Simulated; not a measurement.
Problem. Species: Md94+. Configuration: [He] 2s2 2p3. Method: scalar-relativistic Kohn-Sham, PBEsol, spin-polarised, spherical densities, finite nucleus; open shells are filled with parallel spins first (spin-orbit coupling, left out, can overturn this in heavy ions); Fermi nuclear charge, rms radius 5.89 fm (estimated from 0.836 A^(1/3) + 0.57 fm); computed with a radial shooting solver on a logarithmic mesh with Libxc functionals. Some entries of the table are withheld. Estimate them.

orbital,occ.,eigenvalue (hartree),<r^2> (bohr^2)
1s up,1,-5823.717,0.0001980
1s down,1,-5820.815,0.0001978
2s up,1,-1452.046,(1)
2s down,1,-1446.750,(2)
2p up,3,-1246.181,0.002588
2p down,0,-1240.347,0.002599
3s up,0,-602.6088,0.01561
3s down,0,-600.9993,0.01567
3p up,0,-542.6302,0.01646
3p down,0,-540.9627,0.01654

Solution. 
(1) 2s up <r^2> (bohr^2): 0.002797
(2) 2s down <r^2> (bohr^2): 0.002805

The run behind this needed 0.07 s of wall time on one thread (processor not recorded).
